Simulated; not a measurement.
Correlation energies from several functionals, in hartree. Species: Ba+ [Xe] 6s1; Fr [Rn] 7s1. Calculated with a radial shooting solver on a logarithmic mesh with Libxc functionals: non-relativistic Kohn-Sham, PBE, spin-polarised, spherical densities, point nucleus. Every spin shell is full or empty, so the densities are truly spherical. Functionals are evaluated on that one density, not self-consistently.

functional	Ba+	Fr
PW92	-5.3203	-9.0781
Wigner	-2.9144	-4.6666
PBEsol	-3.3757	-6.0040
PW91	-3.2262	-5.7561
TPSS	-2.9867	-5.3647
revTPSS	-3.0214	-5.4103
SCAN	-2.9877	-5.3982
B95	-3.6661	-6.6749

Cost: of two timed runs behind this, the shorter needed 0.37 s of wall time and the longer 0.48 s, on one thread (processor not recorded).
